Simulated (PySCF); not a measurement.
Here is a job for PySCF.
```python
from pyscf import gto, scf, dft

mol = gto.M(
    atom='''
O     0.71284224    0.00836629    1.51157768
P    -0.08227974   -0.04181235   -0.10958403
O     1.17232722   -0.01539796   -0.86623140
O    -0.75076363   -1.20085449   -0.30459063
O    -0.85796417    1.29864043   -0.24694323
H     1.03703068    0.69632718    1.81017169
H    -0.62444932   -1.97816009    0.02442792
H    -1.39492314    1.54569893   -1.12246099
''',
    basis='sto-3g',
    charge=1,
    spin=1,
    verbose=3,
)

mf = dft.UKS(mol)
mf.xc = 'b3lyp'
mf.kernel()
g = mf.nuc_grad_method()
grad = g.kernel()
```

Question: What <S^2> does B3LYP/STO-3G, gradient (PySCF) give?

Answer: 0.767

Question: Give the nuclear repulsion energy at the level B3LYP/STO-3G, gradient.

Answer: 285.3250 Eh

Question: Give the number of basis functions at the level B3LYP/STO-3G, gradient.

Answer: 32

Question: What HOMO energy does B3LYP/STO-3G, gradient give?

Answer: -11.84 eV

Question: Predict the Mulliken (on the basis functions themselves) charges in atom order from B3LYP/STO-3G, gradient.

Answer: O1 -0.35, P2 1.51, O3 -0.26, O4 -0.54, O5 -0.36, H6 0.35, H7 0.38, H8 0.29

Question: Predict the total energy from B3LYP/STO-3G, gradient.

Answer: -1270.795080 Ry

These values belong to the state on which the SCF converged, which isn't shown to be the lowest.

Question: Roughly what does it cost on one core?

Answer: very roughly 18 core-seconds.
